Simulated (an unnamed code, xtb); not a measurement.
## Two structures of GaH4Si2−

Structure a is a singlet given by its coordinates and structure b is a singlet given by its coordinates. Both are isolated ions in the gas phase, relaxed with r2SCAN-D4/def2-SVPD.

a (Å):

```yaml
atoms:
  - { symbol: Ga, position_ang: [-1.5957, -0.9515, 0.7488] }
  - { symbol: Si, position_ang: [-1.4851, 1.3183, 0.8731] }
  - { symbol: Si, position_ang: [-0.0684, 0.1089, 2.2946] }
  - { symbol: H, position_ang: [-1.0014, 2.2879, -0.1992] }
  - { symbol: H, position_ang: [-0.0813, 0.4855, 3.7652] }
  - { symbol: H, position_ang: [1.3999, -0.1968, 2.0426] }
  - { symbol: H, position_ang: [-2.1811, -2.3787, 0.4113] }
```

Close contacts (Å): Ga1–Si2 2.28, Ga1–Si3 2.42, Si2–Si3 2.34, Ga1–H7 1.58, Si2–H4 1.52, Si3–H5 1.52, Si3–H6 1.52.

b (Å):

```xyz
7

Ga   -0.7475    0.1128    1.5705
Si   -1.8528    2.1826    1.2846
Si    0.2198   -1.8207    2.5263
H    -3.2142    1.4894    1.1110
H    -1.5041    2.3090   -0.2041
H     1.5957   -1.1428    2.6326
H     0.4498   -2.5258    1.1833
```

Close contacts (Å): Ga1–Si2 2.36, Ga1–Si3 2.36, Si2–H4 1.54, Si2–H5 1.53, Si3–H6 1.54, Si3–H7 1.53.

Energies in hartree; the thermal terms are from r2SCAN-D4/def2-SVPD harmonic frequencies (ideal gas, rigid rotor, one conformer each, 298.15 K, 1 atm) and include the zero-point energy:

```
                                a            b
E, CCSD(T)/def2-SVPD  −2503.456197  −2503.464244
    E, MP2/def2-SVPD  −2503.402574  −2503.405307
  E, MP2/def2-TZVPPD  −2503.905261  −2503.903879
   zero-point energy      0.029642      0.027995
        H(298 K) − E      0.036631      0.036242
        G(298 K) − E     −0.000164     −0.003343
```

**Question.** Correct the CCSD(T) difference for the basis set by the MP2 change, then work out ΔE, ΔE₀, ΔH and ΔG for a → b in kJ/mol (1 Eh = 2625.50 kJ/mol) and the equilibrium ratio [b]/[a].

**Answer.** 1. Differences b − a: CCSD(T) −0.008047, MP2 in the small set −0.002733, MP2 in the large set +0.001382 Eh.
2. ΔE = −0.008047 + (+0.001382 − (−0.002733)) = −0.003932 Eh = −10.32 kJ/mol.
3. ΔE₀ = ΔE + ΔZPE = −0.003932 + (−0.001647) Eh = −14.65 kJ/mol.
4. ΔH = ΔE + (−0.000389) Eh = −11.34 kJ/mol.
5. ΔG = ΔE + (−0.003179) Eh = −18.67 kJ/mol, so ΔS = (ΔH − ΔG)/T = +24.6 J/(mol K).
6. kT = 0.9442 mEh, so K = [b]/[a] = exp(−ΔG/kT) = exp(+7.53) ≈ 1.9 × 10^3.

Structure b is favoured at this temperature. An error of 4 kJ/mol in ΔG would change K by a factor of 5. Large T1 diagnostics make the coupled-cluster value less sure. Mirror images and further conformers aren't counted.

Other levels gave ΔE = −10.7 (r2SCAN-D4/def2-SVPD); −31.0 (HF/def2-SVPD); −7.2 (MP2/def2-SVPD); −21.1 (CCSD(T)/def2-SVPD) kJ/mol. The correlated steps freeze 19 core orbitals; the filled d shell of Ga is correlated, in a basis made for valence electrons. Programs: unnamed code.

The unnamed code was a development build.
